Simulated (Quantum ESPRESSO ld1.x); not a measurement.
Results of a calculation; reference values are marked as such.
These are the eigenvalues of the occupied orbitals of an atom or ion with whole-number occupations (eV). Code: ld1.x of Quantum ESPRESSO 7.5. Model: Dirac Kohn-Sham, PBEsol, spin-unpolarised, spherical densities, point nucleus.

orbital  eigenvalue
1s1/2       -147613
2s1/2      -32455.4
2p1/2      -31559.3
2p3/2      -25666.8
3s1/2      -11791.2
3p1/2      -11403.6
3p3/2      -9947.45
3d3/2      -9390.71
3d5/2      -9104.76

Which element is it, and in what charge state? The configuration may be excited. Open shells, if any, are shared by 2j + 1.

Answer. Z = 100, fermium, charge +72: Fm72+ in [Ar] 3d10. The list shows which subshells hold electrons but not how many an open one holds; the 1s level, -5424.7 hartree, gives Z - s = 104.2 by -(Z - s)^2/2, which with screening and relativity narrows Z to a few neighbours, and the depths of the outer levels then fix element, charge and occupations together.

The run behind this took 0.58 s of wall time on one thread (processor not recorded).
